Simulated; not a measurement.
## Nudged elastic band run: Cl$_{2}$GaH$_{3}$

input.yaml

```yaml
crystal:
  periodic: [false, false, false]
  atoms:
    - { symbol: Ga, position_ang: [-0.010523, 0.242199, 0.159927] }
    - { symbol: Cl, position_ang: [-0.092412, 0.846991, 2.232242] }
    - { symbol: H, position_ang: [1.337962, -0.061077, -0.56259] }
    - { symbol: Cl, position_ang: [-1.895791, 0.243631, -0.889226] }
    - { symbol: H, position_ang: [-0.259164, -2.402168, 0.597511] }
    - { symbol: H, position_ang: [-0.103572, -2.124378, 1.300536] }
basis:
  gaussian: { orbitals: def2-SVP }
hamiltonian:
  xc: pbe
neb:
  order_check: false
  images: 5
  f_tol: 0.05
  max_iterations: 60
  final_atoms:
    - { symbol: Ga, position_ang: [0.3046573, -0.89127008, -0.16021918] }
    - { symbol: Cl, position_ang: [-0.07060622, -0.08471675, 2.36960614] }
    - { symbol: H, position_ang: [1.36066579, 0.16006968, -0.6462085] }
    - { symbol: Cl, position_ang: [-1.81448001, -0.13004976, -0.37051126] }
    - { symbol: H, position_ang: [0.35561312, -2.44497363, 0.04022474] }
    - { symbol: H, position_ang: [-1.15934998, 0.13613854, 1.60550806] }
  initial_path:
    images:
      - { positions_ang: [[-0.010523, 0.242199, 0.159927], [-0.092412, 0.846991, 2.232242], [1.337962, -0.061077, -0.56259], [-1.895791, 0.243631, -0.889226], [-0.259164, -2.402168, 0.597511], [-0.103572, -2.124378, 1.300536]] }
      - { positions_ang: [[-0.00405073, 0.15775632, 0.10353488], [-0.05924004, 0.57606095, 2.3482791], [1.3482632, -0.05617581, -0.63933095], [-1.90715685, 0.16240451, -0.96980242], [-0.25905019, -2.18642219, 0.60196752], [-0.1422654, -1.90842577, 1.39375188]] }
      - { positions_ang: [[0.00242155, 0.07331363, 0.04714275], [-0.02606808, 0.30513089, 2.4643162], [1.3585644, -0.05127462, -0.71607191], [-1.91852271, 0.08117801, -1.05037884], [-0.25893637, -1.97067637, 0.60642404], [-0.1809588, -1.69247355, 1.48696776]] }
      - { positions_ang: [[0.00889382, -0.01112905, -0.00924937], [0.00710388, 0.03420084, 2.5803533], [1.36886561, -0.04637343, -0.79281286], [-1.92988856, -4.848e-05, -1.13095527], [-0.25882256, -1.75493056, 0.61088056], [-0.21965219, -1.47652132, 1.58018364]] }
      - { positions_ang: [[0.10748165, -0.30450939, -0.05957264], [-0.01879948, -0.00543836, 2.51010425], [1.36613233, 0.02244094, -0.74394474], [-1.89141905, -0.04338224, -0.87747393], [-0.05401066, -1.98494492, 0.42066195], [-0.53288479, -0.93896803, 1.58862511]] }
      - { positions_ang: [[0.20606947, -0.59788974, -0.10989591], [-0.04470285, -0.04507756, 2.43985519], [1.36339906, 0.09125531, -0.69507662], [-1.85294953, -0.086716, -0.6239926], [0.15080123, -2.21495927, 0.23044334], [-0.84611738, -0.40141474, 1.59706659]] }
      - { positions_ang: [[0.3046573, -0.89127008, -0.16021918], [-0.07060622, -0.08471675, 2.36960614], [1.36066579, 0.16006968, -0.6462085], [-1.81448001, -0.13004976, -0.37051126], [0.35561312, -2.44497363, 0.04022474], [-1.15934998, 0.13613854, 1.60550806]] }
```

Run as:

```bash
$ dft run input.yaml --threads 1 --pin off --max-ram 2048MiB --backend cpu --events-out ev --progress --plain --runs-dir out
```

Output, in part (warnings, iteration lines, the closing report on the highest movable image, with atoms numbered from 0):

```
NEB end point (image 0): max|allowed force component| = 2.188e-2 eV/Å (the criterion of neb.relax_end_points is 1.000e-2)
NEB end point (image 6): max|allowed force component| = 2.549e-2 eV/Å (the criterion of neb.relax_end_points is 1.000e-2)
NEB iter   1: max|band force component| = 2.833e0 eV/Å  barrier→ = 1.6923 eV  barrier← = 1.0421 eV  Δτ_max = 0.2000 Å  (167 SCF iters)
NEB iter   2: max|band force component| = 1.443e0 eV/Å  barrier→ = 1.1816 eV  barrier← = 0.5314 eV  Δτ_max = 0.1971 Å  (144 SCF iters)
NEB iter   3: max|band force component| = 1.008e0 eV/Å  barrier→ = 1.1625 eV  barrier← = 0.5123 eV  Δτ_max = 0.1975 Å  (139 SCF iters)
NEB iter   4: max|band force component| = 9.080e-1 eV/Å  barrier→ = 1.1416 eV  barrier← = 0.4914 eV  Δτ_max = 0.1976 Å  (144 SCF iters)
NEB iter   5: max|band force component| = 2.831e0 eV/Å  barrier→ = 1.1624 eV  barrier← = 0.5122 eV  Δτ_max = 0.1013 Å  (135 SCF iters)
NEB iter   6: max|band force component| = 8.280e-1 eV/Å  barrier→ = 0.9772 eV  barrier← = 0.3270 eV  Δτ_max = 0.1973 Å  (126 SCF iters)
NEB iter   7: max|band force component| = 4.905e-1 eV/Å  barrier→ = 1.0696 eV  barrier← = 0.4194 eV  CI = image 2  Δτ_max = 0.0874 Å  (135 SCF iters)
NEB iter   8: max|band force component| = 3.772e-1 eV/Å  barrier→ = 1.0776 eV  barrier← = 0.4274 eV  CI = image 2  Δτ_max = 0.1016 Å  (123 SCF iters)
NEB iter   9: max|band force component| = 2.070e-1 eV/Å  barrier→ = 1.0726 eV  barrier← = 0.4224 eV  CI = image 2  Δτ_max = 0.0911 Å  (123 SCF iters)
NEB iter  10: max|band force component| = 8.682e-2 eV/Å  barrier→ = 1.0701 eV  barrier← = 0.4199 eV  CI = image 2  Δτ_max = 0.0466 Å  (123 SCF iters)
NEB iter  11: max|band force component| = 1.090e-1 eV/Å  barrier→ = 1.0698 eV  barrier← = 0.4196 eV  CI = image 2  Δτ_max = 0.0231 Å  (119 SCF iters)
NEB iter  12: max|band force component| = 5.084e-2 eV/Å  barrier→ = 1.0698 eV  barrier← = 0.4196 eV  CI = image 2  Δτ_max = 0.0128 Å  (107 SCF iters)
NEB iter  13: max|band force component| = 1.050e-2 eV/Å  barrier→ = 1.0697 eV  barrier← = 0.4195 eV  CI = image 2  Δτ_max = 0.0000 Å  (224 SCF iters)
Total energy: -77440.16158434 eV, -2845.8734473975 hartree
Atom 0 at    -0.023978    -0.375246    -0.114604 Å, force    -0.001263    -0.000351     0.000382 eV/Å
Atom 1 at    -0.113200     0.038298     2.357621 Å, force    -0.000878     0.001007     0.001277 eV/Å
Atom 2 at     1.374766     0.053134    -0.648359 Å, force     0.001237    -0.000631    -0.000524 eV/Å
Atom 3 at    -1.917661     0.206555    -0.974389 Å, force     0.000136    -0.000292     0.000552 eV/Å
Atom 4 at    -0.167725    -1.900727     0.624990 Å, force     0.000001     0.001433    -0.000001 eV/Å
Atom 5 at    -0.175703    -1.276816     1.593141 Å, force     0.000767    -0.001165    -0.001687 eV/Å
Dipole moment:     0.277901    -0.216254     0.010883 e Å
```

It converged. A vibrational analysis at the climbing image gives one clearly imaginary mode, 670i cm⁻¹: a first-order saddle point. The orbitals stay closed-shell, which can raise the energy where a bond breaks towards radicals; this wasn't checked here.

Final band (atoms are numbered from 1 in the order of the input):

| image | path coordinate (Å) | energy (eV) | Ga1–Cl2 (Å) | H5–H6 (Å) | Ga1–H5 (Å) |
| --- | --- | --- | --- | --- | --- |
| 0 | 0.00 | 0.00 | 2.16 | 0.77 | 2.69 |
| 1 | 0.77 | 0.19 | 2.21 | 0.79 | 2.17 |
| 2 | 1.54 | 1.07 | 2.51 | 1.15 | 1.70 |
| 3 | 2.38 | 0.85 | 2.80 | 2.14 | 1.58 |
| 4 | 3.21 | 0.79 | 2.80 | 3.03 | 1.57 |
| 5 | 4.05 | 0.75 | 2.79 | 3.37 | 1.57 |
| 6 | 4.88 | 0.65 | 2.68 | 3.38 | 1.57 |

Time of the run: 2.5 min on 1 thread of Arm Neoverse V1, on a shared host, peak memory 0.12 GiB.
